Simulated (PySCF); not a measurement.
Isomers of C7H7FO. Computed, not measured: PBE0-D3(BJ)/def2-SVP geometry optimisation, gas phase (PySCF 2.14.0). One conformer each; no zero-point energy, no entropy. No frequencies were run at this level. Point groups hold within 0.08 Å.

**Question.** Order them by energy at this level, lowest first, and give relative energies in kJ/mol.
A. `[CH3:1][O:2][c:3]1[cH:4][cH:5][cH:6][c:7]([F:8])[cH:9]1` with C1–O2–C3–C4 180°
B. `[CH3:1][O:2][C@@:3]12[CH:4]=[CH:5][C@@H:6]1[CH:7]=[C:8]2[F:9]` with C1–O2–C3–C4 77°
C. `[CH3:1][O:2][c:3]1[cH:4][cH:5][cH:6][cH:7][c:8]1[F:9]` with C1–O2–C3–C4 0°
D. `[OH:1][CH2:2][c:3]1[cH:4][cH:5][cH:6][cH:7][c:8]1[F:9]` with H–O1–C2–C3 64°, O1–C2–C3–C4 19°
E. `[OH:1][CH2:2][c:3]1[cH:4][cH:5][c:6]([F:7])[cH:8][cH:9]1` with H–O1–C2–C3 59°, O1–C2–C3–C4 30°
F. `[OH:1][c:2]1[cH:3][cH:4][c:5]([CH2:6][F:7])[cH:8][cH:9]1` with H–O1–C2–C3 0°, C4–C5–C6–F7 180°
G. `[F:1][CH2:2][C:3]1=[CH:4][C@@H:5]2[CH:6]=[CH:7][C@H:8]1[O:9]2` with F1–C2–C3–C4 -1°
H. `[F:1][CH2:2][O:3][c:4]1[cH:5][cH:6][cH:7][cH:8][cH:9]1` with F1–C2–O3–C4 -77°, C2–O3–C4–C5 22° (PhOCH2F)
I. `[CH3:1][O:2][c:3]1[cH:4][cH:5][c:6]([F:7])[cH:8][cH:9]1` with C1–O2–C3–C4 180° (4-fluoroanisole)

**Answer.** F (0.0), D (8.3), E (10.6), H (13.4), A (24.6), I (30.8), C (40.3), G (259.2), B (374.4).

As drawn, the lowest has an aromatic ring and an O–H bond, which the highest lacks; the highest has a four-membered ring and a C=C bond outside aromatic rings, which the lowest lacks. Neighbours about 10 kJ/mol apart or less (Oc1ccc(CF)cc1 and OCc1ccccc1F; OCc1ccccc1F and OCc1ccc(F)cc1; OCc1ccc(F)cc1 and FCOc1ccccc1; COc1cccc(F)c1 and COc1ccc(F)cc1; others) can change places with a better method, another conformer or zero-point energy.

| SMILES | E (Eh) | E rel (kJ/mol) | dipole (D) | point group | A, B, C (MHz) |
| --- | --- | --- | --- | --- | --- |
| Oc1ccc(CF)cc1 | -445.21073 | 0.0 | 2.87 | Cs | 4754, 938.3, 787.5 |
| OCc1ccccc1F | -445.20758 | 8.3 | 1.56 | C1 | 2472, 1484, 940.9 |
| OCc1ccc(F)cc1 | -445.20669 | 10.6 | 1.31 | C1 | 4705, 936.4, 795.7 |
| FCOc1ccccc1 | -445.20561 | 13.4 | 1.46 | C1 | 4108, 1070, 874.1 |
| COc1cccc(F)c1 | -445.20137 | 24.6 | 1.41 | Cs | 2829, 1287, 889.5 |
| COc1ccc(F)cc1 | -445.19899 | 30.8 | 2.33 | Cs | 4921, 973.8, 817.2 |
| COc1ccccc1F | -445.19539 | 40.3 | 2.34 | Cs | 2539, 1568, 975.4 |
| FCC1=C[C@@H]2C=C[C@H]1O2 | -445.11199 | 259.2 | 1.67 | C1 | 3740, 1209, 1154 |
| CO[C@@]12C=C[C@@H]1C=C2F | -445.06812 | 374.4 | 1.04 | C1 | 2171, 1888, 1263 |

Run times: 9 timed runs behind this (PBE0-D3(BJ)/def2-SVP geometry optimisation; inputs of 16 atoms) took 47 s to 2.9 min of wall time each (median 83 s), on one thread of Arm Neoverse V1 or Arm Neoverse V2 (where recorded). Some hosts were shared with other jobs.
